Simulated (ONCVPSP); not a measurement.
**Varying the ONCV potential for berkelium (Bk)**

Base potential:

* Element: Bk
* Generator: ONCVPSP 4.0.1
* Type: optimised norm-conserving Vanderbilt (ONCV)
* Functional: PBE
* Relativity: fully relativistic
* Frozen core: [Xe] 4f14 5d10
* Valence charge: 19
* Reference configuration: 5f9 6s2 6p6 (charge +2)
* Partial waves: 6s: rc 1.40 bohr, ncon 5, nbas 8, qcut 3.9 1/bohr, 2 projectors, debl 0.8 Ha; 6p: rc 2.20 bohr, ncon 4, nbas 8, qcut 6.7 1/bohr, 2 projectors, debl 0.8 Ha; d scattering state at 0.14 Ha: rc 2.15 bohr, ncon 4, nbas 7, qcut 4.8 1/bohr, 3 projectors, debl 0.7 Ha; 5f: rc 1.00 bohr, ncon 3, nbas 7, qcut 11.1 1/bohr, 2 projectors, debl 2.3 Ha
* Local potential: polynomial inside 0.70 bohr (lpopt 5, dvloc0 -1 Ha)
* Core correction: polynomial model core, fcfact 0.55

Open shells are filled in proportion to 2j + 1.

In the s channel the program set the typed energies aside and used -2.508, 0.250 Ha. In the p channel the program set the typed energies aside and used -1.285, 0.250 Ha (j = l + 1/2; the other j can differ). In the d channel the program set the typed energies aside and used 0.050, 0.750, 1.450 Ha (j = l + 1/2; the other j can differ).

All-electron outer shells of the reference configuration (PBE, scalar-relativistic, ld1.x):

| shell | level (eV) | outermost node (bohr) | outermost maximum (bohr) |
| --- | --- | --- | --- |
| 6p | -37.82 | 0.80 | 1.47 |
| 5f | -17.61 | 0.39 | 0.89 |

Cutoffs, loose and tight: the cutoffs (Ha) at which the residual kinetic energy of the hardest occupied pseudo-wave falls to 1 and 0.1 mHa per electron. They do not see the model core or the augmentation charge, which bear on the density cutoff. Test errors are all-electron minus pseudo excitation energies from the reference, over the configurations 5f9 6s2 6p6 7s2; 5f9 6s2 6p6 7s1; 5f8 6s2 6p6; 5f9 6s2 6p6 7p1. A dash means not determined; rows that change the core or the reference have their own tests.

A true bound ghost makes a file unfit for plane-wave use even where its test errors are small: the radial tests pick states by their node count and pass the ghost by.

| change | outcome | cutoff, loose | cutoff, tight | bound ghosts | GHOST(+) flags above zero | largest test error (meV) |
| --- | --- | --- | --- | --- | --- | --- |
| base | generated, projector energies reset by the program | 98 Ha | 247 Ha | s, p3/2, d5/2, p1/2, d3/2 | s, p3/2, d5/2, d3/2, f5/2 | -23 |
| core correction polynomial model core, fcfact 0.18 | generated, projector energies reset by the program | 98 Ha | 247 Ha | s, p3/2, d5/2, p1/2, d3/2 | s, p3/2, d5/2, d3/2, f5/2 | -22 |
| core correction polynomial model core, fcfact 0.32 | generated, projector energies reset by the program | 98 Ha | 247 Ha | s, p3/2, d5/2, p1/2, d3/2 | s, p3/2, d5/2, d3/2, f5/2 | -23 |
| core correction polynomial model core, fcfact 0.54 | generated, projector energies reset by the program | 98 Ha | 247 Ha | s, p3/2, d5/2, p1/2, d3/2 | s, p3/2, d5/2, d3/2, f5/2 | -23 |
| core correction polynomial model core, fcfact 0.7 | generated, projector energies reset by the program | 98 Ha | 247 Ha | s, p3/2, d5/2, p1/2, d3/2 | s, p3/2, d5/2, d3/2, f5/2 | -24 |
| core correction polynomial model core, fcfact 0.86 | generated, projector energies reset by the program | 98 Ha | 247 Ha | s, p3/2, d5/2, p1/2, d3/2 | s, p3/2, d5/2, d3/2, f5/2 | -24 |
| core correction polynomial model core, fcfact 1.02 | generated, projector energies reset by the program | 98 Ha | 247 Ha | s, p3/2, d5/2, p1/2, d3/2 | s, p3/2, d5/2, d3/2, f5/2 | -24 |
| core correction polynomial model core, fcfact 1.14 | generated, projector energies reset by the program | 98 Ha | 247 Ha | s, p3/2, d5/2, p1/2, d3/2 | s, p3/2, d5/2, d3/2, f5/2 | -24 |

Reading the sweep of the fcfact (base included, trends over the rows without a ghost): Bound ghosts are found at 0.18, 0.32, 0.54, 0.55, 0.7, 0.86, 1.02, 1.14. Every judged row has one, so this setting neither creates nor removes them.

Run times: 8 timed runs behind this took 31 to 37 s of wall time each (median 33 s), on one thread (processor not recorded).
